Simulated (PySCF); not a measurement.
PySCF 2.14 output of an unrestricted TPSSh calculation on a single atom or ion in aug-cc-pVQZ-DK3 (10s9p7d4f2g, 118 functions), with the spin-free X2C one-electron Hamiltonian (Gaussian nucleus):

```
SCF conv_tol = 1e-09
number electrons alpha = 44  beta = 40
    V. N. Staroverov, G. E. Scuseria, J. Tao, and J. P. Perdew.,  J. Chem. Phys. 119, 12129 (2003)
cycle= 1 E= -22869.162622443  delta_E= -0.00783  |g|= 0.023  |ddm|= 1.41
cycle= 2 E= -22869.1626860043  delta_E= -6.36e-05  |g|= 0.00636  |ddm|= 0.201
cycle= 3 E= -22869.1626907126  delta_E= -4.71e-06  |g|= 0.00166  |ddm|= 0.0423
cycle= 4 E= -22869.1626912976  delta_E= -5.85e-07  |g|= 0.000167  |ddm|= 0.0115
cycle= 5 E= -22869.1626913072  delta_E= -9.59e-09  |g|= 1e-05  |ddm|= 0.00061
cycle= 6 E= -22869.1626913073  delta_E= -6.91e-11  |g|= 5.42e-07  |ddm|= 0.00011
converged SCF energy = -22869.1626913073  <S^2> = 6.0014537  2S+1 = 5.0005815
```

The run itself started from symmetry-adapted Hartree-Fock orbitals and held the occupation by maximum overlap, on a logarithmic radial grid, so the iterations belong to that start.

Which element, charge and spin multiplicity is this?

At⁺ (astatine, charge +1), multiplicity 5; the state was [Xe] 4f14 5d10 6s2 6p3 6d1, high-spin 5D determinant (an excited configuration).

Spin-orbit coupling is strong in this species (close to jj coupling), so the high-spin LS determinant is a model state, not a physical level. The outer electron is Rydberg-like, and this basis confines it to a smaller radius and binds it less than a complete one would.
